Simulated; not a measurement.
Nb(CH2)(SMe)3 (C₄H₁₁NbS₃). Total charge 0; singlet. Geometry PBE-D4/def2-SVP, basis def2-TZVP.

Cartesian coordinates in Å:
```
Nb 0.0909 -0.0134 0.7653
C 1.6432 -1.0239 1.1910
H 1.0273 -1.9736 1.2274
H 2.7113 -1.1697 1.4223
S -1.6132 -0.7631 2.2147
C -3.0014 0.2075 1.4824
H -2.6416 1.1022 0.9328
H -3.6501 0.5506 2.3117
H -3.5821 -0.4370 0.7952
S -0.4340 -0.5552 -1.4719
C 0.4478 -2.0518 -2.0635
H 1.5209 -1.9900 -1.8063
H 0.3242 -2.1133 -3.1622
H 0.0026 -2.9533 -1.6006
S 0.3832 2.3333 0.8529
C 1.5234 2.6524 -0.5640
H 2.5321 2.2536 -0.3489
H 1.5869 3.7504 -0.6870
H 1.1285 2.1943 -1.4912
```

| run | HOMO (eV) | LUMO (eV) |
| --- | --- | --- |
| A | -6.39 | -2.48 |
| B | -5.87 | -2.75 |
| C | -5.67 | -2.82 |
| D | -6.79 | -2.11 |

In the def2 sets Nb takes a core potential; there is no spin–orbit coupling. HSE06 is defined as in plane-wave codes, on full-range PBE exchange.

**Question.** The runs used HSE06, PBE, PBE0, r2SCAN. Estimate which is which.

**Answer.** A HSE06 (range-separated); B r2SCAN (0 % exact exchange); C PBE (0 % exact exchange); D PBE0 (25 % exact exchange). Exact exchange lowers occupied and raises empty levels; among semilocal functionals meta-GGAs tend to open the gap a little, and such runs are hard to tell apart. The gap grows from 2.86 eV (PBE) to 4.67 eV (PBE0). The restricted singlet is unstable towards broken spin symmetry in Hartree–Fock (as tested in another run); at HSE06-D4/def2-TZVP, r2SCAN-D4/def2-TZVP, PBE0-D4/def2-TZVP this wasn't settled.

Cost: 4 timed runs behind this (inputs of 19 atoms) took 4.4 to 7 s of wall time each, on one NVIDIA H100 GPU, with 2 threads of AMD EPYC 7R13. Among them: PBE-D4/def2-TZVP single point, 4.4 s; r2SCAN-D4/def2-TZVP single point, 4.7 s; PBE0-D4/def2-TZVP single point, 7 s. This isn't a like-for-like benchmark. The hosts and some GPUs were shared, and the program was a development build.
